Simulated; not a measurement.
Cm+, configuration [Rn] 5f7 7s2.

Method: Dirac Kohn-Sham, PBE, spin-unpolarised, spherical densities, point nucleus; open shells fill j = l - 1/2 first; computed with a radial shooting solver on a logarithmic mesh with Libxc functionals.

Energy parts (hartree):
| part | energy |
|---|---|
| total | -31366.3414 |
| kinetic | 39504.7882 |
| electron-nucleus | -81937.3704 |
| Hartree | 11584.5989 |
| exchange-correlation | -518.3582 |

Orbitals (lengths in bohr, moments of r in powers of bohr; r(90%) holds 90 % of the orbital's charge):
orbital  occ.  eigenvalue (hartree)   <1/r>  r(90%)      <r^2>  small-component weight
1s1/2       2             -4727.790   133.4  0.0238  0.0002309                1.41e-01
2s1/2       2             -897.7510   34.02  0.0839   0.003379                3.36e-02
2p1/2       2             -866.4656   33.86  0.0724   0.002308                3.37e-02
2p3/2       4             -692.1040   23.94  0.0868   0.003469                2.79e-02
3s1/2       2             -229.9724   12.30   0.204    0.02191                1.16e-02
3p1/2       2             -215.8238   12.17   0.196    0.01961                1.15e-02
3p3/2       4             -175.1930   9.546   0.223    0.02568                9.84e-03
3d3/2       4             -153.3203   9.450   0.199    0.01916                9.74e-03
3d5/2       6             -145.2927   8.946   0.206    0.02076                9.33e-03
4s1/2       2             -60.33355   5.272   0.427     0.1007                4.28e-03
4p1/2       2             -53.89283   5.152   0.429    0.09996                4.17e-03
4p3/2       4             -43.07234   4.251   0.482     0.1265                3.52e-03
4d3/2       4             -32.98457   4.075   0.486     0.1245                3.30e-03
4d5/2       6             -31.02682   3.898   0.502     0.1327                3.15e-03
4f5/2       6             -17.74531   3.647   0.501     0.1232                2.81e-03
4f7/2       8             -17.21677   3.580   0.509     0.1271                2.75e-03
5s1/2       2             -13.94449   2.368   0.865     0.4212                1.43e-03
5p1/2       2             -11.36836   2.253   0.903     0.4534                1.33e-03
5p3/2       4              -8.67676   1.913    1.02     0.5740                1.10e-03
5d3/2       4              -4.93078   1.694    1.15     0.7091                8.92e-04
5d5/2       6              -4.52963   1.625    1.19     0.7596                8.40e-04
6s1/2       2              -2.32642  0.9967    1.91      2.026                3.52e-04
6p1/2       2              -1.56537  0.8843    2.16      2.526                2.82e-04
6p3/2       4              -1.12668  0.7394    2.53      3.435                2.07e-04
5f5/2       6              -0.54519   1.105    1.94      1.793                4.20e-04
5f7/2       1              -0.49407   1.073    2.01      1.917                3.99e-04
7s1/2       2              -0.38543  0.3607    5.01      13.58                5.09e-05

The highest occupied level is 7s1/2 at -10.488 eV. Summed over all electrons, <r^2> = 78.49 bohr^2, which gives a Langevin (diamagnetic) susceptibility term of -62.2 x 10^-6 cm^3/mol. For comparison, the ionisation energy in NIST's Atomic Spectra Database is 12.4 eV (semi-empirical). In exact Kohn-Sham theory the highest level is minus the ionisation energy, but local and semilocal functionals leave it too shallow, through self-interaction and a potential that decays too fast; potentials with the right tail come closer.

Beside tabulated values, note that spin-unpolarised runs miss the spin-polarisation part of the exchange energy of open shells.

Run time: the calculation behind this needed 0.31 s of wall time on one thread (processor not recorded).
